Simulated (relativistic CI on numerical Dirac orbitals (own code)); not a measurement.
## Crystal-field levels of Bh4+, 6d3

Calculated by Dirac-Coulomb-Breit CI, KLI orbitals optimised for each configuration, model QED, valence Slater integrals scaled by 0.75, one configuration in a parametric crystal field (own radial code).

Field parameters in Wybourne normalisation: D4h B²₀ = −7Ds, B⁴₀ = 21(Dq − Dt), B⁴₄ = 21√(5/14) Dq. The field is a parameter set, without covalency.

S is read from ⟨S²⟩ = S(S + 1).

Levels (cm⁻¹, degeneracy): 0 (2), 359 (2), 10374 (2), 10899 (2), 13863 (2), 13981 (2), 15245 (2), 21327 (2), 24348 (2), 24977 (2), 25705 (2), 27501 (2).

(1) Which field gives this pattern?
A. D4h, 10Dq = 34350, Ds = 1360, Dt = -420 cm⁻¹
B. D4h, 10Dq = 19550, Ds = -1000, Dt = 240 cm⁻¹
C. D4h, 10Dq = 31200, Ds = 1290, Dt = 940 cm⁻¹

Answers

(1) C. D4h, 10Dq = 31200, Ds = 1290, Dt = 940 cm⁻¹, ground level with S = 1.32.
